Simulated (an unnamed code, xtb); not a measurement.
**Two structures of C2H5NaSi**

Structure I is `C=[Si](C)[Na]`, a singlet and structure II is a singlet given by its coordinates. Both are isolated molecules in the gas phase, relaxed with PBE0-D3(BJ)/pcseg-1.

I (Å):

```xyz
9

C     0.4026    0.3614    1.9072
C    -1.8973   -1.4136    1.0968
Na   -1.3683    2.1773   -1.0306
Si   -0.9298    0.2048    0.8048
H     1.0726    1.2250    1.8912
H     0.6510   -0.3810    2.6733
H    -1.4534   -1.9888    1.9207
H    -2.9472   -1.2073    1.3456
H    -1.8963   -2.0427    0.1962
```

II (Å):

```json
{"atom": "C", "x (Å)": "-1.7487", "y (Å)": "-0.6787", "z (Å)": "-0.0563"}
{"atom": "C", "x (Å)": "-0.3306", "y (Å)": "-0.4355", "z (Å)": "2.5044"}
{"atom": "Na", "x (Å)": "0.7859", "y (Å)": "1.8148", "z (Å)": "2.1103"}
{"atom": "Si", "x (Å)": "-0.0263", "y (Å)": "-0.4231", "z (Å)": "0.7491"}
{"atom": "H", "x (Å)": "-2.0185", "y (Å)": "0.1733", "z (Å)": "-0.6966"}
{"atom": "H", "x (Å)": "-2.5445", "y (Å)": "-0.8306", "z (Å)": "0.6863"}
{"atom": "H", "x (Å)": "-1.7229", "y (Å)": "-1.5583", "z (Å)": "-0.7163"}
{"atom": "H", "x (Å)": "-1.2861", "y (Å)": "-0.6947", "z (Å)": "2.9815"}
{"atom": "H", "x (Å)": "0.5078", "y (Å)": "-0.4963", "z (Å)": "3.2177"}
```

Close contacts (Å): C1–Si4 1.92, C2–Na3 2.54, C2–Si4 1.78, Na3–Si4 2.74, C1–H5 1.10, C1–H6 1.10, C1–H7 1.10, C2–H8 1.10, C2–H9 1.10.

Energies in hartree; the thermal terms are from PBE0-D3(BJ)/pcseg-1 harmonic frequencies (ideal gas, rigid rotor, one conformer each, 298.15 K, 1 atm) and include the zero-point energy:

```
                               I           II
E, CCSD(T)/def2-TZVP  −530.111572  −530.113071
   zero-point energy     0.061734     0.061345
        H(298 K) − E     0.069542     0.069104
        G(298 K) − E     0.030444     0.030184
```

Q: Work out ΔE, ΔE₀, ΔH and ΔG for I → II in kJ/mol (1 Eh = 2625.50 kJ/mol) and the equilibrium ratio [II]/[I].

A: 1. ΔE = −530.113071 − (−530.111572) = −0.001499 Eh = −3.94 kJ/mol.
2. ΔE₀ = ΔE + ΔZPE = −0.001499 + (−0.000389) Eh = −4.96 kJ/mol.
3. ΔH = ΔE + (−0.000438) Eh = −5.09 kJ/mol.
4. ΔG = ΔE + (−0.000260) Eh = −4.62 kJ/mol, so ΔS = (ΔH − ΔG)/T = −1.6 J/(mol K).
5. kT = 0.9442 mEh, so K = [II]/[I] = exp(−ΔG/kT) = exp(+1.86) ≈ 6.4.

Structure II is favoured at this temperature. An error of 4 kJ/mol in ΔG would change K by a factor of 5. Mirror images and further conformers aren't counted.

Other levels gave ΔE = +0.1 (GFN2-xTB); −47.2 (HF/STO-3G, GFN2-xTB geometries); +1.8 (r2SCAN-D4/def2-SVP, GFN2-xTB geometries); +1.8 (PBE0-D3(BJ)/pcseg-1); +1.1 (HF/def2-TZVP); −4.6 (MP2/def2-TZVP) kJ/mol. The correlated steps freeze 8 core orbitals; the last core shell of Na is correlated, in a basis made for valence electrons. Programs: unnamed code, xtb 6.7.1.

Wall times with 9 atoms in the input: unnamed code (10 runs), 0.12 to 68 s each. They ran on 2 threads of Arm Neoverse V1. The times give a sense of scale. The hosts were shared with other jobs. The unnamed code was a development build.
